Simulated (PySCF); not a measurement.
All values below come from B3LYP-D3(BJ)/def2-TZVP // PBE-D3(BJ)/def2-SVP in PySCF. Isolated molecules, 0 K electronic values unless said otherwise. One relaxed conformer stands for a flexible species; it need not be the lowest. B3LYP has the VWN-RPA correlation part, as in Gaussian. 

Reference species: [Co(formamidinato)2] (quartet; the order of the spin states depends on the level) (neutral, multiplicity 4).

```json
{
 "mean_distance_from_the_central_atom_to_its_bonded_neighbours": "2.167 Å",
 "coordination_number": "6",
 "charge on the central atom (Mulliken)": "0.53 e"
}
```

Changed species: [Mn(formamidinato)2] (excited quartet) (M = Mn, multiplicity 4; the reference has M = Co, multiplicity 4).

Question: Give the shifts of the mean distance from the central atom to its bonded neighbours, coordination number and charge on the central atom (Mulliken).

Answer: the mean distance from the central atom to its bonded neighbours falls by 0.037 Å, to 2.130 Å; the coordination number is nearly the same; the charge on the central atom (Mulliken) rises by 0.08 e, to 0.61 e.
